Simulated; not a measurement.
The numbers below are computed, except where a source is named.
Problem. Species: Rf II. Configuration: [Rn] 5f14 6d1 7d2 (not the ground configuration). Level of theory: Dirac Kohn-Sham, PBE, spin-unpolarised, spherical densities, finite nucleus; open shells are shared between the two j in proportion to 2j + 1; Fermi nuclear charge, rms radius 5.95 fm (estimated from 0.836 A^(1/3) + 0.57 fm) (a radial shooting solver on a logarithmic mesh with Libxc functionals). Some entries of the table are withheld. Estimate them.

| orbital | occ. | eigenvalue (eV) | r(max) (bohr) |
|---|---|---|---|
| 1s1/2 | 2 | -157137.3 | 0.006357 |
| 2s1/2 | 2 | -30841.03 | 0.03978 |
| 2p1/2 | 2 | -29931.71 | 0.02712 |
| 2p3/2 | 4 | -22740.09 | 0.03777 |
| 3s1/2 | 2 | -8090.092 | 0.1133 |
| 3p1/2 | 2 | -7658.544 | (1) |
| 3p3/2 | 4 | -5949.503 | (2) |
| 3d3/2 | 4 | -5272.513 | 0.09487 |
| 3d5/2 | 6 | -4955.037 | 0.1002 |
| 4s1/2 | 2 | -2215.586 | 0.2510 |
| 4p1/2 | 2 | -2010.748 | 0.2457 |
| 4p3/2 | 4 | -1538.730 | 0.2845 |
| 4d3/2 | 4 | -1217.161 | 0.2708 |
| 4d5/2 | 6 | -1135.484 | 0.2813 |
| 4f5/2 | 6 | -711.8775 | 0.2329 |
| 4f7/2 | 8 | -688.6707 | 0.2374 |
| 5s1/2 | 2 | -536.4563 | 0.5066 |
| 5p1/2 | 2 | -449.3703 | 0.5146 |
| 5p3/2 | 4 | -322.9451 | 0.5905 |
| 5d3/2 | 4 | -195.7788 | (3) |
| 5d5/2 | 6 | -177.3145 | (4) |
| 6s1/2 | 2 | -92.7709 | 1.049 |
| 6p1/2 | 2 | -65.5940 | 1.126 |
| 6p3/2 | 4 | -44.9042 | 1.341 |
| 5f5/2 | 6 | -35.0073 | 0.7352 |
| 5f7/2 | 8 | -32.0132 | 0.7509 |
| 7s1/2 | 0 | -17.5517 | 2.524 |
| 6d3/2 | 0.4 | -16.5521 | 1.754 |
| 6d5/2 | 0.6 | -15.1820 | 1.853 |
| 7p1/2 | 0 | -12.0037 | 2.959 |
| 7p3/2 | 0 | -9.5662 | 3.643 |
| 7d3/2 | 0.8 | -4.7454 | 5.586 |
| 7d5/2 | 1.2 | -4.5627 | 5.770 |
| 6f5/2 | 0 | -3.0233 | 5.800 |
| 6f7/2 | 0 | -3.0080 | 5.830 |

Solution. 
(1) 3p1/2 r(max) (bohr): 0.1039
(2) 3p3/2 r(max) (bohr): 0.1247
(3) 5d3/2 r(max) (bohr): 0.6197
(4) 5d5/2 r(max) (bohr): 0.6428

Cost: the calculation behind this took 0.23 s (wall time) on one thread (processor not recorded).
